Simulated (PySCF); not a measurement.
Cartesian coordinates in Å; atom numbers follow the order of the lines, from 1:
```xyz
23

C    -2.1519    0.1836    0.9456
C    -1.2808    0.0012   -0.2937
C    -1.6995    0.9359   -1.4207
N     0.1404    0.1541    0.0246
Si    1.1583   -1.2218    0.3868
C     2.8351   -0.3608    0.5229
C     2.5701    1.0732    1.0224
Si    0.9742    1.6851    0.2111
H    -3.2144    0.0044    0.7181
H    -2.0559    1.2084    1.3389
H    -1.8476   -0.5128    1.7415
H    -1.4303   -1.0330   -0.6584
H    -2.7528    0.7754   -1.6961
H    -1.5964    1.9919   -1.1164
H    -1.0764    0.7776   -2.3132
H     1.0943   -2.2486   -0.7036
H     0.7673   -1.9215    1.6578
H     3.2801   -0.3402   -0.4869
H     3.5453   -0.9038    1.1674
H     3.4254    1.7449    0.8420
H     2.3991    1.0702    2.1130
H     0.2254    2.6569    1.0723
H     1.2306    2.3766   -1.0954
```

Geometry: PBE0-D3(BJ)/def2-SVP; GIAO absolute shieldings from PySCF, gas phase, non-relativistic, averaged over equivalent atoms.

At PBE0/pcSseg-1 (225 basis functions, 110 s wall time on 1 thread of an Arm Neoverse N1, shared host):
| atoms | σ (ppm) |
| --- | --- |
| C2 | 136.5 |
| C1/C3 | 158.4 |
| C6/C7 | 177.9 |
| N4 | 222.7 |
| Si5/Si8 | 376.3 |
| H16/H17/H22/H23 | 26.45 |
| H12 | 28.11 |
| H9/H10/H11/H13/H14/H15 | 30.03 |
| H18/H19/H20/H21 | 30.24 |

Q: Estimate the result of repeating the calculation with B97-2/pcSseg-1.

A: 
| atoms | σ at B97-2/pcSseg-1 | change |
| --- | --- | --- |
| C2 | 135.7 | -0.8 |
| C1/C3 | 157.8 | -0.6 |
| C6/C7 | 176.8 | -1.1 |
| N4 | 222.3 | -0.4 |
| Si5/Si8 | 382.3 | +6.0 |
| H16/H17/H22/H23 | 26.66 | +0.21 |
| H12 | 28.24 | +0.13 |
| H9/H10/H11/H13/H14/H15 | 30.13 | +0.10 |
| H18/H19/H20/H21 | 30.36 | +0.12 |

The largest change is at Si5/Si8 (silicon bonded to C, N, 2 H, in a 5-membered ring). Cost: 225 basis functions, 86 s wall time on 1 thread of an Arm Neoverse N1, shared host. The order of the carbon signals is the same at both levels.
